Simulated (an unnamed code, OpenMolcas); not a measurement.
## How basis sets differ on C3H3BN2 (SMILES CB(C#N)C#N)

C3H3BN2: 9 atoms, total charge 0, spin state singlet. SMILES: `CB(C#N)C#N`. The coordinates come from a PBE0-D4/def2-TZVP relaxation.

Quantity: the HOMO–LUMO gap, in eV. The values are calculated.

| level | kind | program | value (eV) |
| --- | --- | --- | --- |
| HF/ANO-R0 (sfX2C) | Hartree–Fock | OpenMolcas | 13.99 |
| HF/ANO-RCC-MB (DKH2) | Hartree–Fock | OpenMolcas | 14.14 |
| HF/STO-3G | Hartree–Fock | unnamed code | 14.90 |
| HF/3-21G | Hartree–Fock | unnamed code | 13.57 |
| HF/ANO-S-VDZ | Hartree–Fock | OpenMolcas | 13.53 |
| HF/def2-SVP | Hartree–Fock | OpenMolcas | 13.49 |

The values span 13.49 to 14.90 eV. A Hartree–Fock LUMO above zero doesn't converge with the basis: it sinks as sets grow more diffuse. Orbital gaps aren't excitation energies.

Hardware: 6 runs behind this (inputs of 9 atoms), on one thread of various AMD EPYC, Arm Neoverse and Intel Xeon processors. The unnamed code was a development build.
